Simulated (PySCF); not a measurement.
PySCF input file for 3,3-difluorocyclobutene (C4H4F2), SMILES FC1(F)C=CC1, PBE/def2-TZVP. The structure is a stationary point at B3LYP-D3(BJ)/def2-SVP.

```python
import numpy as np
from pyscf import gto, scf, dft, lo
from pyscf.data import radii
from pyscf.prop.polarizability import rks as pol

mol = gto.M(
    atom='''
    F     0.02291399    1.19149426    1.08830458
    C     0.02320803    0.37939723   -0.00000000
    F     0.02291387    1.19149426   -1.08830457
    C     1.05497886   -0.72520723   -0.00000005
    C     0.11194112   -1.68156553   -0.00000001
    C    -1.07453822   -0.72363601    0.00000006
    H     2.14624906   -0.71317229   -0.00000011
    H     0.15868088   -2.77300586   -0.00000001
    H    -1.70545977   -0.72732461   -0.90277111
    H    -1.70545967   -0.72732461    0.90277130
    ''',
    basis='def2-TZVP',
    charge=0,
    spin=0,
    symmetry=True,
    max_memory=1600,
    verbose=4,
)
mf = dft.RKS(mol, xc='pbe').density_fit(auxbasis='def2-universal-jkfit')
mf.grids.level = 3
mf.conv_tol = 1e-10
mf.max_cycle = 100
mf.kernel()
mf.analyze()

# [left out here: the lines that compute and print the populations, bond orders and multipoles]
```

Log of the run:

```
PySCF version 2.14.0

[INPUT] verbose = 4
[INPUT] num. atoms = 10
[INPUT] num. electrons = 46
[INPUT] charge = 0
[INPUT] spin (= nelec alpha-beta = 2S) = 0
[INPUT] symmetry True subgroup None
[INPUT] Mole.unit = angstrom
[INPUT] Symbol           X                Y                Z      unit          X                Y                Z       unit  Magmom
[INPUT]  1 F      0.022913990000   1.191494260000   1.088304580000 AA    0.043301165521   2.251597830391   2.056597596310 Bohr   0.0
[INPUT]  2 C      0.023208030000   0.379397230000   0.000000000000 AA    0.043856820591   0.716956857119   0.000000000000 Bohr   0.0
[INPUT]  3 F      0.022913870000   1.191494260000  -1.088304570000 AA    0.043300938754   2.251597830391  -2.056597577413 Bohr   0.0
[INPUT]  4 C      1.054978860000  -0.725207230000  -0.000000050000 AA    1.993621112606  -1.370443048254  -0.000000094486 Bohr   0.0
[INPUT]  5 C      0.111941120000  -1.681565530000  -0.000000010000 AA    0.211538058877  -3.177698312209  -0.000000018897 Bohr   0.0
[INPUT]  6 C     -1.074538220000  -0.723636010000   0.000000060000 AA   -2.030582946178  -1.367473872773   0.000000113384 Bohr   0.0
[INPUT]  7 H      2.146249060000  -0.713172290000  -0.000000110000 AA    4.055822918505  -1.347700307729  -0.000000207870 Bohr   0.0
[INPUT]  8 H      0.158680880000  -2.773005860000  -0.000000010000 AA    0.299863404405  -5.240221617214  -0.000000018897 Bohr   0.0
[INPUT]  9 H     -1.705459770000  -0.727324610000  -0.902771110000 AA   -3.222851881764  -1.374444316556  -1.705990151070 Bohr   0.0
[INPUT] 10 H     -1.705459670000  -0.727324610000   0.902771300000 AA   -3.222851692791  -1.374444316556   1.705990510118 Bohr   0.0

nuclear repulsion = 236.837277257438
point group symmetry = Cs
symmetry origin: [-8.21619970e-10  2.87567039e-09  6.57296040e-09]
symmetry axis x: [ 1.00000000e+00  3.02655693e-09 -3.39244788e-09]
symmetry axis y: [ 3.02655692e-09 -1.00000000e+00 -3.70039226e-09]
[...]
MO #175 (A' #110), energy= 4.63706171320062 occ= 0
MO #176 (A' #111), energy= 4.74127794931274 occ= 0
MO #177 (A' #112), energy= 4.96703177890509 occ= 0
MO #178 (A' #113), energy= 5.1460287543217 occ= 0
MO #179 (A' #114), energy= 5.21299627038684 occ= 0
MO #180 (A" #66), energy= 5.24161971900717 occ= 0
MO #181 (A" #67), energy= 6.72584380803243 occ= 0
MO #182 (A" #68), energy= 6.72904162860054 occ= 0
MO #183 (A' #115), energy= 6.7290715680097 occ= 0
MO #184 (A' #116), energy= 6.73746230120708 occ= 0
MO #185 (A" #69), energy= 6.74687185485889 occ= 0
MO #186 (A" #70), energy= 6.77476434771564 occ= 0
MO #187 (A' #117), energy= 6.83260710794448 occ= 0
MO #188 (A' #118), energy= 6.92138734026195 occ= 0
MO #189 (A' #119), energy= 6.96405940088167 occ= 0
MO #190 (A' #120), energy= 7.0636365519748 occ= 0
MO #191 (A" #71), energy= 7.12366531501086 occ= 0
MO #192 (A" #72), energy= 7.22384794833821 occ= 0
MO #193 (A' #121), energy= 7.25851743428413 occ= 0
MO #194 (A" #73), energy= 7.42691067188591 occ= 0
MO #195 (A" #74), energy= 8.14457774676841 occ= 0
MO #196 (A" #75), energy= 8.23387537247044 occ= 0
MO #197 (A' #122), energy= 8.26033061008158 occ= 0
MO #198 (A' #123), energy= 8.31807177536291 occ= 0
MO #199 (A" #76), energy= 8.58724475110442 occ= 0
MO #200 (A' #124), energy= 8.62362196520127 occ= 0
MO #201 (A" #77), energy= 8.69441555387575 occ= 0
MO #202 (A' #125), energy= 8.80143623015551 occ= 0
MO #203 (A" #78), energy= 8.85827224587022 occ= 0
MO #204 (A' #126), energy= 8.88173452086587 occ= 0
MO #205 (A' #127), energy= 21.7583115530199 occ= 0
MO #206 (A' #128), energy= 22.130137884363 occ= 0
MO #207 (A' #129), energy= 22.3633962868552 occ= 0
MO #208 (A' #130), energy= 22.4390693545887 occ= 0
MO #209 (A" #79), energy= 56.7481909765207 occ= 0
MO #210 (A' #131), energy= 56.8205499794505 occ= 0
 ** Mulliken pop on meta-lowdin orthogonal AOs  **
 ** Mulliken pop  **
pop of  0 F 1s            1.99995
pop of  0 F 2s            1.84317
pop of  0 F 3s            0.00480
pop of  0 F 4s            0.00069
pop of  0 F 5s            0.00004
pop of  0 F 2px           1.94593
pop of  0 F 2py           1.78144
pop of  0 F 2pz           1.68185
pop of  0 F 3px           0.00313
pop of  0 F 3py           0.00239
pop of  0 F 3pz           0.00215
pop of  0 F 4px           0.00011
pop of  0 F 4py           0.00012
pop of  0 F 4pz           0.00019
pop of  0 F 3dxy          0.00054
pop of  0 F 3dyz          0.00295
pop of  0 F 3dz^2         0.00184
pop of  0 F 3dxz          0.00082
pop of  0 F 3dx2-y2       0.00074
pop of  0 F 4dxy          0.00006
pop of  0 F 4dyz          0.00035
pop of  0 F 4dz^2         0.00022
pop of  0 F 4dxz          0.00008
pop of  0 F 4dx2-y2       0.00010
pop of  0 F 4f-3          0.00001
pop of  0 F 4f-2          0.00004
pop of  0 F 4f-1          0.00015
pop of  0 F 4f+0          0.00005
pop of  0 F 4f+1          0.00002
pop of  0 F 4f+2          0.00008
pop of  0 F 4f+3          0.00001
pop of  1 C 1s            1.99987
pop of  1 C 2s            0.92732
pop of  1 C 3s            0.00816
pop of  1 C 4s            0.00035
pop of  1 C 5s            0.00010
pop of  1 C 2px           1.04012
pop of  1 C 2py           0.77967
pop of  1 C 2pz           0.65938
pop of  1 C 3px           0.00701
pop of  1 C 3py           0.01068
pop of  1 C 3pz           0.01183
pop of  1 C 4px           0.00014
pop of  1 C 4py           0.00018
pop of  1 C 4pz           0.00052
pop of  1 C 3dxy          0.00400
pop of  1 C 3dyz          0.00302
pop of  1 C 3dz^2         0.00559
pop of  1 C 3dxz          0.00400
pop of  1 C 3dx2-y2       0.00135
pop of  1 C 4dxy          0.00017
pop of  1 C 4dyz          0.00081
pop of  1 C 4dz^2         0.00031
pop of  1 C 4dxz          0.00006
pop of  1 C 4dx2-y2       0.00039
pop of  1 C 4f-3          0.00037
pop of  1 C 4f-2          0.00026
pop of  1 C 4f-1          0.00097
pop of  1 C 4f+0          0.00040
pop of  1 C 4f+1          0.00005
pop of  1 C 4f+2          0.00036
pop of  1 C 4f+3          0.00024
pop of  2 F 1s            1.99995
pop of  2 F 2s            1.84317
pop of  2 F 3s            0.00480
pop of  2 F 4s            0.00069
pop of  2 F 5s            0.00004
pop of  2 F 2px           1.94593
pop of  2 F 2py           1.78144
pop of  2 F 2pz           1.68185
pop of  2 F 3px           0.00313
pop of  2 F 3py           0.00239
pop of  2 F 3pz           0.00215
pop of  2 F 4px           0.00011
pop of  2 F 4py           0.00012
pop of  2 F 4pz           0.00019
pop of  2 F 3dxy          0.00054
pop of  2 F 3dyz          0.00295
pop of  2 F 3dz^2         0.00184
pop of  2 F 3dxz          0.00082
pop of  2 F 3dx2-y2       0.00074
pop of  2 F 4dxy          0.00006
pop of  2 F 4dyz          0.00035
pop of  2 F 4dz^2         0.00022
pop of  2 F 4dxz          0.00008
pop of  2 F 4dx2-y2       0.00010
pop of  2 F 4f-3          0.00001
pop of  2 F 4f-2          0.00004
pop of  2 F 4f-1          0.00015
pop of  2 F 4f+0          0.00005
pop of  2 F 4f+1          0.00002
pop of  2 F 4f+2          0.00008
pop of  2 F 4f+3          0.00001
pop of  3 C 1s            1.99985
pop of  3 C 2s            1.02587
pop of  3 C 3s            0.00383
pop of  3 C 4s            0.00071
pop of  3 C 5s            0.00008
pop of  3 C 2px           1.08124
pop of  3 C 2py           1.02426
pop of  3 C 2pz           1.00460
pop of  3 C 3px           0.00356
pop of  3 C 3py           0.00579
pop of  3 C 3pz           0.00328
pop of  3 C 4px           0.00077
pop of  3 C 4py           0.00078
pop of  3 C 4pz           0.00031
pop of  3 C 3dxy          0.00179
pop of  3 C 3dyz          0.00075
pop of  3 C 3dz^2         0.00231
pop of  3 C 3dxz          0.00113
pop of  3 C 3dx2-y2       0.00078
pop of  3 C 4dxy          0.00015
pop of  3 C 4dyz          0.00028
pop of  3 C 4dz^2         0.00028
pop of  3 C 4dxz          0.00009
pop of  3 C 4dx2-y2       0.00055
pop of  3 C 4f-3          0.00011
pop of  3 C 4f-2          0.00003
pop of  3 C 4f-1          0.00026
pop of  3 C 4f+0          0.00034
pop of  3 C 4f+1          0.00106
pop of  3 C 4f+2          0.00013
pop of  3 C 4f+3          0.00092
pop of  4 C 1s            1.99986
pop of  4 C 2s            1.01890
pop of  4 C 3s            0.00350
pop of  4 C 4s            0.00035
pop of  4 C 5s            0.00005
pop of  4 C 2px           1.02713
pop of  4 C 2py           1.07643
pop of  4 C 2pz           0.93543
pop of  4 C 3px           0.00449
pop of  4 C 3py           0.00364
pop of  4 C 3pz           0.00228
pop of  4 C 4px           0.00054
pop of  4 C 4py           0.00072
pop of  4 C 4pz           0.00033
pop of  4 C 3dxy          0.00164
pop of  4 C 3dyz          0.00089
pop of  4 C 3dz^2         0.00210
pop of  4 C 3dxz          0.00054
pop of  4 C 3dx2-y2       0.00078
pop of  4 C 4dxy          0.00011
pop of  4 C 4dyz          0.00005
pop of  4 C 4dz^2         0.00026
pop of  4 C 4dxz          0.00006
pop of  4 C 4dx2-y2       0.00053
pop of  4 C 4f-3          0.00083
pop of  4 C 4f-2          0.00002
pop of  4 C 4f-1          0.00100
pop of  4 C 4f+0          0.00026
pop of  4 C 4f+1          0.00020
pop of  4 C 4f+2          0.00011
pop of  4 C 4f+3          0.00008
pop of  5 C 1s            1.99985
pop of  5 C 2s            1.03783
pop of  5 C 3s            0.00271
pop of  5 C 4s            0.00130
pop of  5 C 5s            0.00008
pop of  5 C 2px           1.02946
pop of  5 C 2py           1.01457
pop of  5 C 2pz           1.14137
pop of  5 C 3px           0.00410
pop of  5 C 3py           0.00304
pop of  5 C 3pz           0.00292
pop of  5 C 4px           0.00044
pop of  5 C 4py           0.00050
pop of  5 C 4pz           0.00051
pop of  5 C 3dxy          0.00124
pop of  5 C 3dyz          0.00064
pop of  5 C 3dz^2         0.00208
pop of  5 C 3dxz          0.00135
pop of  5 C 3dx2-y2       0.00066
pop of  5 C 4dxy          0.00015
pop of  5 C 4dyz          0.00027
pop of  5 C 4dz^2         0.00030
pop of  5 C 4dxz          0.00038
pop of  5 C 4dx2-y2       0.00028
pop of  5 C 4f-3          0.00009
pop of  5 C 4f-2          0.00004
pop of  5 C 4f-1          0.00002
pop of  5 C 4f+0          0.00002
pop of  5 C 4f+1          0.00135
pop of  5 C 4f+2          0.00035
pop of  5 C 4f+3          0.00034
pop of  6 H 1s            0.85962
pop of  6 H 2s            0.00540
pop of  6 H 3s            0.00305
pop of  6 H 2px           0.00079
pop of  6 H 2py           0.00005
pop of  6 H 2pz           0.00013
pop of  7 H 1s            0.86169
pop of  7 H 2s            0.00517
pop of  7 H 3s            0.00297
pop of  7 H 2px           0.00007
pop of  7 H 2py           0.00079
pop of  7 H 2pz           0.00012
pop of  8 H 1s            0.86548
pop of  8 H 2s            0.00463
pop of  8 H 3s            0.00267
pop of  8 H 2px           0.00027
pop of  8 H 2py           0.00010
pop of  8 H 2pz           0.00046
pop of  9 H 1s            0.86548
pop of  9 H 2s            0.00463
pop of  9 H 3s            0.00267
pop of  9 H 2px           0.00027
pop of  9 H 2py           0.00010
pop of  9 H 2pz           0.00046
 [note: PySCF takes these on meta-Lowdin orbitals]
 ** Mulliken atomic charges  **
charge of    0F =     -0.27401
charge of    1C =      0.53233
charge of    2F =     -0.27401
charge of    3C =     -0.16590
charge of    4C =     -0.08309
charge of    5C =     -0.24824
charge of    6H =      0.13096
charge of    7H =      0.12917
charge of    8H =      0.12639
charge of    9H =      0.12639
Dipole moment(X, Y, Z, Debye): -0.10600, -2.33704,  0.00000
Mulliken charges [-0.1661  0.4175 -0.1661 -0.2322 -0.128  -0.179   0.1206  0.1243  0.1046
  0.1046] spin [0. 0. 0. 0. 0. 0. 0. 0. 0. 0.]
lowdin charges [ 0.1828 -0.5135  0.1828 -0.1038 -0.1039 -0.1834  0.1322  0.1297  0.1385
  0.1385] spin [0. 0. 0. 0. 0. 0. 0. 0. 0. 0.]
meta_lowdin charges [-0.274   0.5323 -0.274  -0.1659 -0.0831 -0.2482  0.131   0.1292  0.1264
  0.1264] spin [0. 0. 0. 0. 0. 0. 0. 0. 0. 0.]
IAO charges [-0.2848  0.5548 -0.2848 -0.1958 -0.1103 -0.309   0.16    0.1582  0.1559
  0.1559] spin [0. 0. 0. 0. 0. 0. 0. 0. 0. 0.]
bond order F1-C2: Mayer 1.138, Wiberg (Lowdin) 1.720
bond order C2-F3: Mayer 1.138, Wiberg (Lowdin) 1.720
bond order C2-C4: Mayer 1.011, Wiberg (Lowdin) 1.129
bond order C2-C5: Mayer 0.029, Wiberg (Lowdin) 0.427
bond order C4-C5: Mayer 1.776, Wiberg (Lowdin) 1.968
bond order C2-C6: Mayer 1.038, Wiberg (Lowdin) 1.078
bond order C4-C6: Mayer 0.020, Wiberg (Lowdin) 0.377
bond order C5-C6: Mayer 1.039, Wiberg (Lowdin) 1.177
bond order C4-H7: Mayer 0.958, Wiberg (Lowdin) 0.869
bond order C5-H8: Mayer 0.945, Wiberg (Lowdin) 0.873
bond order C6-H9: Mayer 0.901, Wiberg (Lowdin) 0.860
bond order C6-H10: Mayer 0.901, Wiberg (Lowdin) 0.860
dipole / D [-0.106 -2.337  0.   ] traceless quadrupole (Buckingham) / D A [[ 4.0749  0.2917 -0.    ]
 [ 0.2917 -0.005  -0.    ]
 [-0.     -0.     -4.0699]]
ESP charges [-0.2419  0.646  -0.2419 -0.384   0.0127 -0.4331  0.1984  0.1304  0.1567
  0.1567]
Isotropic polarizability 45.9843368437
Polarizability anisotropy 13.2573160921
 [note: both in bohr^3; this anisotropy is formed from the diagonal elements only and leaves out the xy element (1.93 bohr^3), so the full, rotation-invariant anisotropy is somewhat larger]
```

Self-consistency was reached.

Cost: roughly 100 core-seconds.
